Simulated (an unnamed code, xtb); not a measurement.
GFN2-xTB against B3LYP (VWN5)-D3(BJ) for disilylmethane (SMILES [SiH3]C[SiH3]), multiplicity 1. Each level is taken at its own relaxed geometries (xtb for GFN2-xTB; the unnamed code for the rest; where no basis is named, def2-TZVP; correlated levels with the program's default frozen cores; DFT functionals carry a dispersion term only where D3 is named).

The structure compared is the lowest at B3LYP (VWN5)-D3(BJ) among those that both levels reach and that pass the checks made (modes over 15 cm⁻¹, clear bonding, no singlet with degenerate open orbitals and, where defined, T1 under 0.022 for singlets or 0.03 for open shells and <S²> within 0.1 of the pure value). Its geometry at GFN2-xTB:

```xyz
11

Si    -0.0040     1.3487    -0.9091
C     -0.2540    -0.4920    -0.5168
Si     0.1744    -1.0184     1.2562
H     -0.3665     1.6064    -2.3072
H      1.3992     1.7159    -0.7068
H     -0.8551     2.1639    -0.0399
H     -1.2932    -0.7554    -0.7192
H      0.3446    -1.0827    -1.2117
H     -0.0736    -2.4556     1.4156
H      1.5873    -0.7469     1.5291
H     -0.6595    -0.2838     2.2098
```
Charge 0, spin multiplicity 1.

```csv
quantity,GFN2-xTB,B3LYP (VWN5)-D3(BJ),MP2
Cs saddle (mode on H atoms) above the C2v minimum (kcal/mol),1.1,[?],1.2
mean C–H bond (Å),1.091,[?],1.095
mean C–Si bond (Å),1.899,[?],1.875
mean Si–H bond (Å),1.465,[?],1.480
highest mode (cm⁻¹),2976,[?],3131
harmonic zero-point energy (kcal/mol),46.41,[?],49.00
```

Estimate the withheld B3LYP (VWN5)-D3(BJ) values from the levels shown.


- Cs saddle (mode on H atoms) above the C2v minimum (kcal/mol), B3LYP (VWN5)-D3(BJ): 1.1
- mean C–H bond (Å), B3LYP (VWN5)-D3(BJ): 1.095
- mean C–Si bond (Å), B3LYP (VWN5)-D3(BJ): 1.878
- mean Si–H bond (Å), B3LYP (VWN5)-D3(BJ): 1.483
- highest mode (cm⁻¹), B3LYP (VWN5)-D3(BJ): 3074
- harmonic zero-point energy (kcal/mol), B3LYP (VWN5)-D3(BJ): 48.07

GFN2-xTB − B3LYP (VWN5)-D3(BJ): Cs saddle (mode on H atoms) above the C2v minimum (kcal/mol) 0.0; mean C–H bond (Å) -0.004; mean C–Si bond (Å) +0.021; mean Si–H bond (Å) -0.018; highest mode (cm⁻¹) -98; harmonic zero-point energy (kcal/mol) -1.67.

Energy differences are electronic, without zero-point terms. The ab initio and DFT runs are restricted. MP2 started from a structure pre-relaxed with B3LYP (VWN5)/def2-TZVP. Only some starts were tried; other isomers or loose complexes may lie lower. Modes are matched by rank, not by symmetry. 

B3LYP (VWN5)-D3(BJ) is itself an approximate functional, so these are differences between two approximations. Differences are taken before rounding.
Bonds are judged by distance (1.2 times the sum of covalent radii, 1.32 for bridging hydrogen, 1.5 where pieces are held stiffly; atoms across a flat four-ring of two O, N, S or halogen bridges, and doubly bridged s-block atoms, are not joined).
